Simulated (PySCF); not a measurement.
Order these species by their calculated properties.

Each SMILES stands for a single optimised conformer of the isolated species, non-relativistic unless stated; the electronic structure was computed with PySCF and density fitting.

Dipoles, sizes and rotational constants follow the conformer. The torsions of the flexible species, by atom-mapped SMILES:
- `[CH2:1][C@H:2]([CH:3]=[O:4])[C:5](=[O:6])[NH:7][CH3:8]`: C1–C2–C3–O4 142°, C1–C2–C5–O6 -122°, C2–C5–N7–C8 -179°
- `[SiH2:1][NH:2][SiH2:3][O:4][SiH3:5]`: Si1–N2–Si3–O4 -17°, N2–Si3–O4–Si5 -29°
- `[H]/[C:1]=[CH:2]\[CH2:3][CH2:4][O:5][CH:6]=[O:7]`: C1–C2–C3–C4 -10°, C2–C3–C4–O5 61°, C3–C4–O5–C6 78°, C4–O5–C6–O7 1°
- `[H]/[C:1]=[CH:2]\[Si@@H:3]1[SiH2:4][SiH2:5][Si@H:6]1[Cl:7]`: C1–C2–Si3–Si4 -128°
- `[CH3:1][O:2][C:3]1[CH2:4][C@H:5]1[C:6]([NH2:7])=[O:8]`: C1–O2–C3–C4 59°, C4–C5–C6–N7 57°, H–N7–C6–C5 174°, H–N7–C6–C5 20°
- `[CH2:1]=[C:2]([O-:3])[C:4](=[O:5])[N:6]([CH3:7])[CH3:8]`: C1–C2–C4–O5 32°, C2–C4–N6–C7 176°
- `[CH2:1][O:2]/[CH:3]=[CH:4]/[C:5]([CH3:6])=[O:7]`: C1–O2–C3–C4 180°, C3–C4–C5–C6 179°
- `[CH3:1][NH:2][C:3](=[O:4])[C:5]1[CH2:6][O:7][CH2:8]1`: C1–N2–C3–O4 0°, N2–C3–C5–C6 0°

Question: Rank by isotropic g value, lowest first (unrestricted B3LYP/pcH-1, mean-field spin–orbit at GFN2-xTB geometries).
A. `[CH2][C@H](C=O)C(=O)NC` [radical]
B. `CN1C=C[CH][CH+]1` [radical]
C. `[SiH2]N[SiH2]O[SiH3]` [radical]
D. `[H]/[C]=C\CCOC=O` [radical]
E. `CO[C]1C[C@H]1C(N)=O` [radical]
F. `[H]/[C]=C\[Si@@H]1[SiH2][SiH2][Si@H]1Cl` [radical]

Answer: F (2.00211), D (2.00223), B (2.00240), A (2.00256), C (2.00304), E (2.00324).

Q: Give the two extremes of that set as shifts from the free-electron value 2.002319.

A: `[H]/[C]=C\[Si@@H]1[SiH2][SiH2][Si@H]1Cl` [doublet state]: -200 ppm; `CO[C]1C[C@H]1C(N)=O` [doublet state]: +920 ppm.

Question: Rank by smallest rotational constant, highest first (GFN2-xTB).
A. `CNC(=O)[C]1COC1` [radical]
B. `[CH2]O/C=C/C(C)=O` [radical]
C. `C(C/C=[C]\[H])OC=O` [radical]
D. `CN1C=C[CH][CH+]1` [radical]
E. `C=C([O-])C(=O)N(C)C`
F. `O=C([C@@H](C=O)[CH2])NC` [radical]

Answer: D (2.578 GHz), C (1.622 GHz), F (1.299 GHz), E (1.232 GHz), B (1.058 GHz), A (1.004 GHz).

Q: Give the two extremes of that set in cm⁻¹.

A: `CNC(=O)[C]1COC1` [doublet state]: 0.0335 cm⁻¹; `CN1C=C[CH][CH+]1` [charge +1 and doublet state]: 0.0860 cm⁻¹.

Timing: 9 timed runs behind this (inputs of 13 to 16 atoms) took 29 s to 2.5 min of wall time each (median 70 s), on one thread of various AMD EPYC and Arm Neoverse processors. The hosts were shared, so the times are rough.
